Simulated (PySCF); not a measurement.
C6H7O3: g tensor and hyperfine couplings

C6H7O3 (doublet state).
Atom-mapped SMILES: `[O:1]=[CH:2][O:3][C:4]1[CH2:5][CH2:6][C@@H:7]2[O:8][C@H:9]12` (hydrogens: H10 on C2; H11, H12 on C5; H13, H14 on C6; H15 on C7; H16 on C9)

Geometry (GFN2-xTB, Å), atoms numbered from 1 in this order:
```
atom  x, y, z in Å
O1     2.9798    0.9813   -0.1744
C2     2.8417   -0.1998   -0.3641
O3     1.6936   -0.8830   -0.3978
C4     0.4772   -0.3228   -0.2796
C5    -0.7361   -1.1883   -0.1618
C6    -1.7742   -0.3106    0.5666
C7    -1.2801    1.1102    0.3666
O8    -0.9918    1.4478   -0.9507
C9     0.1137    1.0826   -0.1373
H10    3.6620   -0.9113   -0.5336
H11   -0.5161   -2.1142    0.3710
H12   -1.1041   -1.4623   -1.1568
H13   -2.7769   -0.4445    0.1633
H14   -1.7943   -0.5340    1.6335
H15   -1.6514    1.9057    1.0009
H16    0.8494    1.8522    0.0426
```

The hyperfine couplings belong to this conformer and change with its torsions.

Computed, not measured: PySCF, UKS B3LYP, pcH-1 on C H O, non-relativistic, mean-field spin-orbit, GIAO. One conformer (not necessarily the lowest) at the GFN2-xTB geometry, without solvent, vibrations or thermal averaging. Couplings are sensitive to structure, and on GFN2-xTB geometries they can be far from those on DFT ones. No stability test was run, so a lower SCF solution isn't excluded.

```
g1, g2, g3        : 2.00217, 2.00284, 2.00355
g_iso             : 2.00285
Form of g         : rhombic: the two nearest values differ by 49 % of g3 − g1
⟨S²⟩              : 0.7554 (exact 0.7500)
α and β electrons : 34, 33
Total energy      : -458.44881 Eh
```

Isotropic coupling and dipolar principal values T1 to T3, in MHz:

```json
{"atom": "O1", "isotope": "17O", "a_iso": "-4.9", "T1": "-21.3", "T2": "10.1", "T3": "11.2", "Mulliken spin population": "0.07"}
{"atom": "C2", "isotope": "13C", "a_iso": "6.6", "T1": "-6.0", "T2": "-4.1", "T3": "10.2", "Mulliken spin population": "0.05"}
{"atom": "O3", "isotope": "17O", "a_iso": "-4.2", "T1": "-17.6", "T2": "7.5", "T3": "10.0", "Mulliken spin population": "0.00"}
{"atom": "C4", "isotope": "13C", "a_iso": "88.2", "T1": "-75.6", "T2": "-72.7", "T3": "148.3", "Mulliken spin population": "0.82"}
{"atom": "C5", "isotope": "13C", "a_iso": "-26.1", "T1": "-1.4", "T2": "0.3", "T3": "1.1", "Mulliken spin population": "-0.07"}
{"atom": "C6", "isotope": "13C", "a_iso": "8.6", "T1": "-1.5", "T2": "-0.4", "T3": "1.9", "Mulliken spin population": "0.01"}
{"atom": "C7", "isotope": "13C", "a_iso": "29.2", "T1": "-7.9", "T2": "-7.0", "T3": "14.9", "Mulliken spin population": "0.07"}
{"atom": "O8", "isotope": "17O", "a_iso": "-14.0", "T1": "-32.2", "T2": "15.9", "T3": "16.4", "Mulliken spin population": "0.07"}
{"atom": "C9", "isotope": "13C", "a_iso": "-36.2", "T1": "-6.1", "T2": "1.7", "T3": "4.4", "Mulliken spin population": "-0.07"}
{"atom": "H10", "isotope": "1H", "a_iso": "-9.3", "T1": "-4.4", "T2": "-2.2", "T3": "6.5", "Mulliken spin population": "-0.01"}
{"atom": "H11", "isotope": "1H", "a_iso": "51.8", "T1": "-4.0", "T2": "-3.6", "T3": "7.5", "Mulliken spin population": "0.02"}
{"atom": "H12", "isotope": "1H", "a_iso": "108.9", "T1": "-4.7", "T2": "-3.2", "T3": "7.9", "Mulliken spin population": "0.04"}
{"atom": "H13", "isotope": "1H", "a_iso": "-0.8", "T1": "-2.1", "T2": "-1.3", "T3": "3.4", "Mulliken spin population": "0.00"}
{"atom": "H14", "isotope": "1H", "a_iso": "-0.5", "T1": "-2.5", "T2": "-1.7", "T3": "4.2", "Mulliken spin population": "0.00"}
{"atom": "H15", "isotope": "1H", "a_iso": "4.0", "T1": "-4.2", "T2": "-1.8", "T3": "6.0", "Mulliken spin population": "0.00"}
{"atom": "H16", "isotope": "1H", "a_iso": "1.5", "T1": "-4.3", "T2": "-1.9", "T3": "6.2", "Mulliken spin population": "0.00"}
```

Largest spin populations (Mulliken): C4 (+0.82), C9 (-0.07), O8 (+0.07) and C5 (-0.07). No atom but C4 exceeds +0.15. The angles at C4 add up to 359.8°, so it is planar.

Axes: g3 points within 10° of the C4–C5 bond.

Under fast tumbling the dipolar parts average out, and these isotropic splittings remain: 1 × 1H (H12, I = 1/2, 2 lines) with 3.88 mT, 1 × 1H (H11, I = 1/2, 2 lines) with 1.85 mT, 1 × 1H (H10, I = 1/2, 2 lines) with 0.33 mT, 1 × 1H (H15, I = 1/2, 2 lines) with 0.14 mT and 1 × 1H (H16, I = 1/2, 2 lines) with 0.05 mT.

The 13C coupling of C4 (88.2 MHz) shows only in satellite lines or after enrichment, since that isotope makes up about 1.07 % of natural carbon.

The 17O coupling of O8 (-14.0 MHz) shows only in satellite lines or after enrichment, since that isotope makes up about 0.038 % of natural oxygen.

β density exceeds α density at some nuclei, such as C9 (-0.0322), C5 (-0.0232) and H10 (-0.0021), spin density in bohr⁻³. In a single determinant that takes different orbitals for the two spins, that is spin polarisation.

Time and hardware: the PySCF run behind this (16 atoms in its input) took 1.7 min (wall time) on one thread of Arm Neoverse V1, with a peak memory of 0.95 GiB. The host was shared with other jobs.
